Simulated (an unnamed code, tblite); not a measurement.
Cost and result up the ladder for Nb(NEt)Cl3 (C2H5Cl3NNb) (12 atoms). Charge 0, multiplicity 1. Geometry: B3LYP-D4/def2-SVP.

```xyz
12

Nb    0.5117    0.3100   -2.0722
N     0.4616    0.2597   -0.3404
C     0.3682    0.1894    1.0862
C    -0.9062   -0.5213    1.5461
H     1.2630   -0.3340    1.4703
H     0.4050    1.2177    1.4905
H    -0.9455   -0.5573    2.6460
H    -1.8000    0.0084    1.1830
H    -0.9370   -1.5525    1.1626
Cl    2.4857    1.3728   -2.6449
Cl   -1.3585    1.4974   -2.7409
Cl    0.4521   -1.8902   -2.7863
```

The unnamed code on 4 threads of Arm Neoverse V2 on a shared host; xTB runs through tblite. Times are rough, summed over both states, and most runs start from the orbitals of an earlier one. PBE0-D4/def2-TZVP serves as the yardstick here, not as an exact answer. The other state is a doublet.

In the def2 sets Nb takes a core potential; there is no spin–orbit coupling. The xTB rows come from tblite. HOMO above LUMO, or a gap near zero within one spin, warns that the state may not be the lowest or that an electron is smeared out.

Run but left out: HF/def2-SVP, MP2/def2-SVP, CCSD/def2-SVP, CCSD(T)/def2-SVP (singlet: restricted singlet, unstable towards broken spin symmetry).

Raw xTB energies of ions are shifted by several eV.

| level | functions | wall time | vertical IE (eV) | difference from PBE0-D4/def2-TZVP (eV) | remarks |
| --- | --- | --- | --- | --- | --- |
| GFN2-xTB | 53 | – | 13.61 | 3.78 | – |
| GFN1-xTB | 58 | – | 14.28 | 4.45 | – |
| PBE-D4/def2-TZVP | 274 | 21 s | 9.45 | -0.38 | gap within one spin near zero (+1 doublet) |
| PBE0-D4/def2-TZVP (with forces) | 274 | 44 s | 9.83 | 0.00 | – |
